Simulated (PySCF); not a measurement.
# Astatine: a sound run and one with changed settings

Sound run: At [Xe] 4f14 5d10 6s2 6p5, At⁺ [Xe] 4f14 5d10 6s2 6p4. Computed with PySCF 2.14 in def2-SVP with the def2 core potential (60 electrons) (4s4p2d, 26 functions), with a scalar-relativistic core potential. The sound run starts from symmetry-adapted Hartree-Fock orbitals and uses a fine grid where one is needed.

Changed run: initial guess atom, at most 3 SCF cycles. This setting is unsound on purpose.

```json
{"species": "At", "method": "UHF", "sound run (hartree)": "-261.35338", "changed run (hartree)": "-261.35337", "converged": "no"}
{"species": "At", "method": "M06-2X", "sound run (hartree)": "-262.34795", "changed run (hartree)": "-262.34795", "converged": "no"}
{"species": "At", "method": "PBE0", "sound run (hartree)": "-262.47126", "changed run (hartree)": "-262.47125", "converged": "no"}
{"species": "At⁺", "method": "UHF", "sound run (hartree)": "-261.02171", "changed run (hartree)": "-261.02161", "converged": "no"}
{"species": "At⁺", "method": "M06-2X", "sound run (hartree)": "-261.98825", "changed run (hartree)": "-261.98821", "converged": "no"}
{"species": "At⁺", "method": "PBE0", "sound run (hartree)": "-262.10440", "changed run (hartree)": "-262.10439", "converged": "no"}
```

The SCF was stopped early; the energies are upper bounds that still move, and correlated levels were skipped or rest on poor orbitals.

Timing: 16 of the runs behind this (PySCF; 6 unconverged or failed) lasted 0.01 to 1.2 s of wall time each (median 0.34 s), on one thread of Arm Neoverse N1. The hosts were shared with other jobs. Work shared with other runs, such as the integrals, isn't counted.
